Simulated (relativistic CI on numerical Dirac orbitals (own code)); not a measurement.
## Energy levels of Og

These numbers are calculated, not measured: Dirac-Coulomb-Breit CI, KLI orbitals optimised for each configuration, model QED (radiative potential, 1s self-energy scaled to tabulated hydrogen-like ionisation energies up to Z = 110 and extrapolated), valence Slater integrals scaled by 0.85, P86 correlation energy added to each configuration (own radial code, finite nucleus).

Configurations in the expansion (outside the closed core [Rn] 5f14 6d10 7s2): 7p6, 7p5 7d, 7p5 8s, 7p5 9s, 7p5 9p, 7p5 8d, 7p5 8p, 7p5 10s, 7p5 6f, 7p5 10p, 7p5 9d, 7p5 7f, 7p5 5g, 7p5 10d. Double excitations out of closed p, d and f shells are left out; levels of such configurations are missing from the list, as are those of other unlisted configurations, and high levels can miss mixing partners.

| No. | Configuration | Term | J | E (eV) | % | jj configuration (%) |
| --- | --- | --- | --- | --- | --- | --- |
| 1 | 7p6 | 1S | 0 | 0.0000 | 100 | closed (100) |
| 2 | 7p5 8s | 3P° | 2 | 4.1000 | 99 | 7p3/2^3 8s (99) |
| 3 | 7p5 8s | 1P° | 1 | 4.5288 | 63 | 7p3/2^3 8s (97) |
| 4 | 7p5 8p | 3P | 1 | 6.0529 | 46 | 7p3/2^3 8p1/2 (94) |
| 5 | 7p5 8p | 3D | 2 | 6.1164 | 50 | 7p3/2^3 8p1/2 (99) |
| 6 | 7p5 8p | 3D | 3 | 6.4374 | 100 | 7p3/2^3 8p3/2 (100) |
| 7 | 7p5 8p | 1P | 1 | 6.4589 | 64 | 7p3/2^3 8p3/2 (94) |
| 8 | 7p5 8p | 3P | 2 | 6.5344 | 71 | 7p3/2^3 8p3/2 (99) |
| 9 | 7p5 7d | 3P° | 0 | 6.6059 | 99 | 7p3/2^3 7d3/2 (99) |
| 10 | 7p5 8p | 1S | 0 | 6.6560 | 65 | 7p3/2^3 8p3/2 (99) |
| 11 | 7p5 7d | 3P° | 1 | 6.6766 | 77 | 7p3/2^3 7d3/2 (61) |
| 12 | 7p5 7d | 3F° | 4 | 6.6874 | 99 | 7p3/2^3 7d5/2 (99) |
| 13 | 7p5 7d | 3P° | 2 | 6.7501 | 46 | 7p3/2^3 7d5/2 (87) |
| 14 | 7p5 7d | 3F° | 3 | 6.8434 | 52 | 7p3/2^3 7d3/2 (99) |
| 15 | 7p5 7d | 3D° | 3 | 6.8723 | 73 | 7p3/2^3 7d5/2 (99) |
| 16 | 7p5 7d | 1D° | 2 | 6.9225 | 37 | 7p3/2^3 7d3/2 (86) |
| 17 | 7p5 9s | 1P° | 1 | 6.9582 | 33 | 7p3/2^3 9s (49) |
| 18 | 7p5 9s | 3P° | 2 | 6.9679 | 89 | 7p3/2^3 9s (89) |
| 19 | 7p5 7d | 1P° | 1 | 7.1294 | 30 | 7p3/2^3 9s (40) |
| 20 | 7p5 9p | 3P | 1 | 7.4893 | 47 | 7p3/2^3 9p1/2 (95) |
| 21 | 7p5 9p | 3D | 2 | 7.5087 | 49 | 7p3/2^3 9p1/2 (99) |
| 22 | 7p5 9p | 3D | 3 | 7.6123 | 99 | 7p3/2^3 9p3/2 (99) |
| 23 | 7p5 9p | 1P | 1 | 7.6188 | 63 | 7p3/2^3 9p3/2 (95) |
| 24 | 7p5 8d | 3P° | 0 | 7.6230 | 98 | 7p3/2^3 8d3/2 (98) |
| 25 | 7p5 8d | 3F° | 4 | 7.6418 | 97 | 7p3/2^3 8d5/2 (97) |
| 26 | 7p5 9p | 3P | 2 | 7.6420 | 70 | 7p3/2^3 9p3/2 (99) |
| 27 | 7p5 8d | 3P° | 1 | 7.6548 | 76 | 7p3/2^3 8d3/2 (67) |
| 28 | 7p5 8d | 3P° | 2 | 7.6730 | 46 | 7p3/2^3 8d5/2 (91) |
| 29 | 7p5 9p | 1S | 0 | 7.6918 | 65 | 7p3/2^3 9p3/2 (97) |
| 30 | 7p5 8d | 3D° | 3 | 7.7308 | 74 | 7p3/2^3 8d5/2 (78) |

Energies count from the lowest computed level; ° marks odd parity. Filled j subshells are mostly left out of the jj labels.

The mean weight of the leading LS term, summed over parents, in these 30 levels is 69 %, and that of the leading jj configuration (from the same eigenvectors) 90 %, so jj coupling describes them better and the LS labels are nominal.

Correlation outside the listed configurations is missing or only estimated: errors of thousands of cm⁻¹ between configurations and terms are usual at this charge. Rates and lifetimes follow the computed energies and can be off by large factors. The fine structure of a lone outer electron comes out too small, for d and f at times inverted, and misplaced configurations move strength between like terms.

LS names give the leading component of a level, which can be under half, so a name can repeat, a term be missing and a line seem to break the LS rules.

Timing: the calculation behind this took 3 s on one thread of Arm Neoverse V2. The host was shared with other jobs, which can slow a run.
